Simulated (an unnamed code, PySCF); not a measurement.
Ga(F)(OH)2(OH2) (FGaH4O3), SMILES O.[OH][Ga]([OH])[F] (of its parts, which are bonded in the computed structure), neutral, multiplicity 1. Atoms are numbered in the order given.

```xyz
9

Ga     0.1840    -0.0873    -0.0974
F      1.2778     1.2391     0.3563
O      0.6714    -1.7667     0.2697
H      1.4404    -1.8153     0.8520
O     -1.0057     0.2577    -1.4072
H     -1.0921    -0.4365    -2.0713
O     -1.2406     0.6968     1.2366
H     -1.9191     0.9066     0.5669
H     -0.8408     1.5457     1.4931
```

Coordinates come from a B3LYP-D3(BJ)/def2-SVP optimisation. Other conformers were not sampled.

Two levels are set side by side: PBE-D3(BJ)/def2-SVP (unnamed code) and B3LYP-D3(BJ)/def2-SVP (unnamed code). Each level has its own optimised geometry; the coordinates shown are those of the second. Frequencies come from the Hessian of PySCF at each geometry. Differences are taken from unrounded values.

| quantity | B3LYP-D3(BJ) |
|---|---|
| mean bond length (Å) | 1.419 |
| bond Ga1–F2 (Å) | 1.778 |
| bond Ga1–O3 (Å) | 1.787 |
| bond Ga1–O5 (Å) | 1.803 |
| bond Ga1–O7 (Å) | 2.103 |
| bond O3–H4 (Å) | 0.966 |
| bond O5–H6 (Å) | 0.965 |
| bond O7–H8 (Å) | 0.976 |
| bond O7–H9 (Å) | 0.973 |
| highest harmonic wavenumber (cm⁻¹) | 3868 |
| mean harmonic wavenumber (cm⁻¹) | 1132 |
| zero-point energy (kcal/mol) | 33.97 |

What does PBE-D3(BJ) give, and how far is it from B3LYP-D3(BJ)? (An estimate is asked for; the answer gives what the named calculation found.)


```json
[
 {"quantity": "mean bond length (Å)", "PBE-D3(BJ)": "1.433", "PBE-D3(BJ) minus B3LYP-D3(BJ)": "0.014"},
 {"quantity": "bond Ga1–F2 (Å)", "PBE-D3(BJ)": "1.786", "PBE-D3(BJ) minus B3LYP-D3(BJ)": "0.008"},
 {"quantity": "bond Ga1–O3 (Å)", "PBE-D3(BJ)": "1.798", "PBE-D3(BJ) minus B3LYP-D3(BJ)": "0.012"},
 {"quantity": "bond Ga1–O5 (Å)", "PBE-D3(BJ)": "1.827", "PBE-D3(BJ) minus B3LYP-D3(BJ)": "0.024"},
 {"quantity": "bond Ga1–O7 (Å)", "PBE-D3(BJ)": "2.126", "PBE-D3(BJ) minus B3LYP-D3(BJ)": "0.023"},
 {"quantity": "bond O3–H4 (Å)", "PBE-D3(BJ)": "0.975", "PBE-D3(BJ) minus B3LYP-D3(BJ)": "0.009"},
 {"quantity": "bond O5–H6 (Å)", "PBE-D3(BJ)": "0.974", "PBE-D3(BJ) minus B3LYP-D3(BJ)": "0.009"},
 {"quantity": "bond O7–H8 (Å)", "PBE-D3(BJ)": "0.994", "PBE-D3(BJ) minus B3LYP-D3(BJ)": "0.018"},
 {"quantity": "bond O7–H9 (Å)", "PBE-D3(BJ)": "0.981", "PBE-D3(BJ) minus B3LYP-D3(BJ)": "0.008"},
 {"quantity": "highest harmonic wavenumber (cm⁻¹)", "PBE-D3(BJ)": "3755", "PBE-D3(BJ) minus B3LYP-D3(BJ)": "-113"},
 {"quantity": "mean harmonic wavenumber (cm⁻¹)", "PBE-D3(BJ)": "1103", "PBE-D3(BJ) minus B3LYP-D3(BJ)": "-29"},
 {"quantity": "zero-point energy (kcal/mol)", "PBE-D3(BJ)": "33.11", "PBE-D3(BJ) minus B3LYP-D3(BJ)": "-0.86"}
]
```

GGA bonds tend to be longer and softer than those of functionals with exact exchange. Differences between two approximate levels are no errors against the true value.
